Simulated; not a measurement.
Program: an electronic-structure code. Geometries: PBE0-D4/def2-TZVP. ΔE: electronic, gas phase. CCSD(T)/CBS adds triple-zeta CCSD(T) − MP2 to the extrapolated MP2 energy (def2 sets, frozen cores). Functionals use def2-TZVPP. HSE06 is defined as in plane-wave codes. For Ge outer-core shells are correlated without core-valence functions, which leaves a few kJ/mol of doubt a bond. Scalar relativity is left out up to krypton. Each species was taken in one conformer, which may not be the lowest.

Reaction (redistribution): `C[SiH](F)[SiH2]Cl` + `[OH][GeH]` → `O[SiH](F)[SiH2]Cl` + `[CH3][GeH]`

```csv
level,ΔE (kJ/mol),difference from CCSD(T)/CBS
PBE0-D4,-0.5,4.6
HSE06-D4,-0.6,4.5
PBE-QIDH,-4.4,0.7
BHLYP,-7.7,-2.6
CAM-B3LYP,-2.1,3.0
HF/def2-SVP,-6.8,-1.7
MP2/def2-SVP,9.6,14.7
SCS-MP2/def2-QZVPP,-3.8,1.3
MP2/CBS(def2),-4.0,1.1
CCSD/CBS(def2),-8.1,-3.0
CCSD(T)/CBS,-5.1,0
```

(1) What do rigid-rotor, harmonic-oscillator terms from PBE0-D4/def2-TZVP frequencies (298.15 K, 1 bar) make of the CCSD(T)/CBS value? (Best estimate.)

Largest T1 diagnostic among the species: 0.016.

Results:

(1) Computed: ΔZPE = -2.4 kJ/mol, ΔH = -7.1 kJ/mol, ΔS = 4 J/(mol·K), ΔG = -8.3 kJ/mol. Modes under 50 cm⁻¹ make the entropy rough.

Leaving LDA and LC-ωPBE aside and taking each functional with its dispersion term where it has one, the values, not all of them listed here, spread over 14.7 kJ/mol, from BHLYP-D4 to PBE-D4. LDA lies −4.8 kJ/mol from PBE without D4. At CCSD(T), def2-SVP lies +15.1 kJ/mol from the extrapolated value and def2-TZVPP +0.5 kJ/mol.

CCSD(T)/CBS has its own doubt, a few kJ/mol and more with outer-core shells, so smaller differences from it don't rank the levels.

Wall-clock times of runs on species here (4 to 11 atoms): PBE-D4/def2-TZVPP single point (4 runs), 0.88 to 3.6 s each on 2 to 4 threads; LC-wPBE/def2-TZVPP single point (3 runs), 0.96 to 2.9 s each on 2 to 4 threads; MP2/def2-QZVPP single point (2 runs), 14 to 18 s each on 4 threads; PBE0-D4/def2-TZVP vibrational analysis (4 runs), 14 s to 2.2 min each on 2 to 4 threads. They ran on AMD EPYC 7R13 or Intel Xeon at 2.8 GHz (where recorded). Some hosts were shared, so the times are rough. The program was a development build.
